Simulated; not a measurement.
Consider the formal exchange of groups at the Al–C bond: `O[CH2][Al]([F])[Cl]` + `CC(C)CCl` → `[F][Al]([Cl])[Cl]` + `CC(C)CCO`.

Calculated with an electronic-structure code (gas phase, PBE0-D4/def2-TZVP geometries, no zero-point term in ΔE). CCSD(T)/CBS adds triple-zeta CCSD(T) − MP2 to the extrapolated MP2 energy (def2 sets, frozen cores). This one scheme is used for every species. DFT in def2-TZVPP. B3LYP here is the variant with VWN-RPA as its local correlation; programs differ in this. HSE06 is defined as in plane-wave codes. One conformer a species, not always the lowest.

Q: Is it downhill or uphill in electronic energy at CCSD(T)/CBS, and by how much? (Best estimate.)

A: The calculation gave: Downhill: ΔE = -47.7 kcal/mol.

Q: What do these levels give: r2SCAN-D4, B3LYP-D4, ωB97M-V, B2PLYP, r2SCAN, PBE0, r2SCAN0, HSE06, HF/def2-TZVPP, CCSD(T)/def2-TZVPP, HF/def2-QZVPP, MP2/CBS(def2)? (Best estimate.)

A: the program gave: r2SCAN-D4 -47.0, B3LYP-D4 -45.2, ωB97M-V -46.3, B2PLYP -46.5, r2SCAN -46.8, PBE0 -45.5, r2SCAN0 -48.2, HSE06 -45.4, HF/def2-TZVPP -50.8, CCSD(T)/def2-TZVPP -47.9, HF/def2-QZVPP -50.9, MP2/CBS(def2) -48.6 kcal/mol.

Largest T1 diagnostic among the species: 0.011.

From BLYP to BHLYP (50 % exact exchange), in def2-TZVPP and without D4, ΔE moves by −5.7 kcal/mol. Leaving LDA and LC-ωPBE aside and taking each functional with its dispersion term where it has one, the values, not all of them listed here, spread over 5.5 kcal/mol, from r2SCAN0-D4 to BLYP-D4. LDA lies −1.4 kcal/mol from PBE without D4. At CCSD(T), def2-SVP lies −4.4 kcal/mol from the extrapolated value and def2-TZVPP −0.2 kcal/mol.

Wall-clock times of runs on species here (4 to 18 atoms): BLYP-D4/def2-TZVPP single point (4 runs), 0.5 to 3.2 s each on 2 to 4 threads, plus one NVIDIA H100 GPU for one of the runs; PBE0-D4/def2-TZVP vibrational analysis (3 runs), 8 s to 5 min each on 2 to 4 threads. They ran on various AMD EPYC, Arm Neoverse and Intel Xeon processors. The hosts and some GPUs were shared, and the program was a development build.
